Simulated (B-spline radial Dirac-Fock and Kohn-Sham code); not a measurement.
## How the binding energies of Ac³⁰⁺ add up

System: the Ac³⁰⁺ ion, configuration 1s2 2s2 2p6 3s2 3p6 3d10 4s2 4p6 4d10 4f13; nuclear rms radius 5.6697 fm (A = 227).

The computed values come from a radial finite-basis atomic code: Dirac-Fock energy differences between relaxed states, corrected for Breit and QED terms. Correlation and solid-state effects are left out. Energies are counted from the vacuum level.

All terms are in eV, carry their sign (relaxation lowers the binding energy) and add up to the binding energy; ⟨r⟩ is the mean radius of the orbital in the initial state.

```
subshell  −ε (Koopmans)  relaxation    Gaunt  retardation  self-energy  vacuum polarisation  binding energy  ⟨r⟩ (bohr)
      1s       108419.7      -84.43  -472.14        45.14      -298.89                71.20        107680.5       0.014
      2s        20895.4      -44.81   -56.68         4.34       -47.86                10.92         20761.3       0.059
   2p1/2        20134.0      -50.17   -95.94         9.45        -3.51                 1.13         19994.9       0.048
   2p3/2        16877.0      -44.92   -61.99        14.45        -4.37                -0.32         16779.8       0.058
      3s         5931.1      -19.95   -11.48         0.89       -11.32                 2.55          5891.8       0.154
   3p1/2         5587.3      -21.32   -19.30         1.62        -1.16                 0.30          5547.5       0.145
   3p3/2         4832.8      -18.63   -12.16         2.97        -1.20                -0.09          4803.7       0.163
   3d3/2         4287.5      -21.85    -8.97         0.92         0.66                -0.10          4258.2       0.141
   3d5/2         4132.8      -20.93    -6.42         0.99         0.26                -0.09          4106.6       0.146
      4s         2126.9       -4.40    -3.05         0.27        -3.08                 0.70          2117.4       0.334
   4p1/2         1972.4       -4.54    -4.94         0.44        -0.31                 0.08          1963.1       0.333
   4p3/2         1770.9       -3.54    -2.99         0.79        -0.32                -0.02          1764.8       0.364
   4d3/2         1521.8       -3.81    -1.91         0.21         0.15                -0.02          1516.4       0.360
   4d5/2         1483.4       -3.49    -1.29         0.23         0.05                -0.02          1478.9       0.370
      4f         1154.4       -4.04    -0.26         0.02         0.10                -0.01          1150.2       0.359
```

For the deepest level, K (1s), the Breit terms make up -0.397 % of the binding energy, QED -0.211 % and orbital relaxation -0.078 %.

Going to the tabulated ground configuration of the next ion removes an electron from N6,7 (4f), computed at 1150.2 eV. NIST lists 1100 ± 50 eV as the ionisation energy of this species (theoretical), -50.22 eV from the computed value. Where a p, d or f shell is open in either ion the computed value averages over both j values and all terms, while the table refers to the lowest levels; that difference holds spin-orbit splitting (largest in heavy or highly charged ions), term energies where several electrons share open shells, and correlation, and it can reach 10 % or more.
